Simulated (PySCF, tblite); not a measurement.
Isomers of C8H11PS, one GFN2-xTB conformer each. Single-point energies are computed at PBE0/pcSseg-1 (PySCF, gas phase, no added dispersion term), electronic only.

Question: Rank them by PBE0/pcSseg-1 energy, lowest first (kJ/mol).
A. `[CH3:1][P:2]([c:3]1[cH:4][cH:5][s:6][cH:7]1)[CH:8]1[CH2:9][CH2:10]1` with C1–P2–C3–C4 52°, C1–P2–C8–C9 -92°
B. `[CH3:1][CH2:2][c:3]1[cH:4][c:5]([S:6][CH3:7])[cH:8][cH:9][p:10]1` with C1–C2–C3–C4 -80°, C4–C5–S6–C7 10°
C. `[CH3:1][c:2]1[cH:3][cH:4][cH:5][c:6]([P@@H:7]([CH3:8])=[S:9])[cH:10]1` with C5–C6–P7–C8 67°
D. `[CH2:1]=[CH:2][C:3]1=[C:4]([CH3:5])[P@:6]([CH3:7])(=[S:8])[CH:9]=[CH:10]1` with C1–C2–C3–C4 -175°

Answer: C (0.0), B (107.7), D (135.9), A (182.5).

As drawn, the highest has a three-membered ring, which the lowest lacks. GFN2-xTB itself gives, in the same order: 0.0, 138.7, 150.2, 186.3. Both levels put the same isomer lowest; measured from each level's own lowest isomer, the values differ by up to 31.0 kJ/mol (CCc1cc(SC)ccp1: 138.7 against 107.7).

Q: Which frontier levels, dipoles and rotational constants go with these structures?

A: 
| SMILES | HOMO (eV, PBE0/pcSseg-1) | LUMO (eV) | dipole (D) | A, B, C (MHz) |
| --- | --- | --- | --- | --- |
| Cc1cccc([P@@H](C)=S)c1 | -6.50 | -1.00 | 4.60 | 1678, 630.6, 496.4 |
| CCc1cc(SC)ccp1 | -6.11 | -1.33 | 2.59 | 1430, 692.9, 486.7 |
| C=CC1=C(C)[P@](C)(=S)C=C1 | -6.33 | -2.13 | 4.76 | 1776, 657.1, 603.5 |
| CP(c1ccsc1)C1CC1 | -6.30 | -0.47 | 1.24 | 1929, 621.7, 497.6 |

Q: What happens when harmonic zero-point energies from GFN2-xTB frequencies are added?

A: 
```csv
SMILES,ZPE (kJ/mol),electronic (kJ/mol),with ZPE (kJ/mol)
Cc1cccc([P@@H](C)=S)c1,426.8,0.0,0.0
CCc1cc(SC)ccp1,434.1,107.7,115.0
C=CC1=C(C)[P@](C)(=S)C=C1,425.2,135.9,134.2
CP(c1ccsc1)C1CC1,430.1,182.5,185.7
```

The zero-point energies span 8.9 kJ/mol. The order is unchanged.

Wall-clock times with 21 atoms in the input, where recorded: PBE0/pcSseg-1 NMR shielding in PySCF (4 runs), 78 to 88 s each. They ran on one thread of Arm Neoverse V1 (where recorded). The times give a sense of scale. Some hosts were shared with other jobs.
